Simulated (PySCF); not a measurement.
Atom-mapped SMILES (the numbers label the heavy atoms): `[CH3:1][C:2](=[S:3])[GeH2:4][SH:5]` (H(Xn): hydrogen on atom n).

Geometry: PBE0-D3(BJ)/def2-SVP; GIAO shifts from PySCF 2.14.0 with density-fitted response routines, gas phase, non-relativistic, averaged over equivalent atoms.

At PBE0/pcSseg-1 (153 basis functions, 35 s wall time on 1 thread of an Arm Neoverse N1, shared host):
| atoms | δ (ppm) |
| --- | --- |
| C2 | 321.2 |
| C1 | 48.4 |
| S3 | 1366.0 |
| S5 | -215.2 |
| Ge4 | -118.8 |
| H(Ge4) | 5.05 |
| H(C1) | 3.64 |
| H(S5) | 0.59 |

Chemical shifts δ = σref − σ; ¹³C (σ = 184.41 ppm), ¹H (σ = 31.27 ppm) vs TMS; CS2 for ³³S (σ = 495.66 ppm); ⁷³Ge (σ = 1330.28 ppm) vs GeMe4, all at this level.

Q: Predict the values at PBE0/pcSseg-2 on the same geometry.

A: 
| atoms | δ at PBE0/pcSseg-2 | change |
| --- | --- | --- |
| C2 | 331.9 | +10.7 |
| C1 | 49.1 | +0.7 |
| S3 | 1333.1 | -32.9 |
| S5 | -199.7 | +15.5 |
| Ge4 | -119.2 | -0.4 |
| H(Ge4) | 5.11 | +0.06 |
| H(C1) | 3.74 | +0.10 |
| H(S5) | 0.54 | -0.05 |

References, each an isolated molecule treated in the same way: TMS for ¹³C (σ = 184.13 ppm) and ¹H (σ = 31.25 ppm); ³³S (σ = 502.94 ppm) vs CS2; ⁷³Ge (σ = 1337.26 ppm) vs GeMe4.

The largest change is at S3 (thione sulfur). Cost: 305 basis functions, 88 s wall time on 1 thread of an Arm Neoverse N1, shared host.

Relativistic effects, spin–orbit coupling among them, are left out; they matter for Ge and for the light atoms bonded to it.
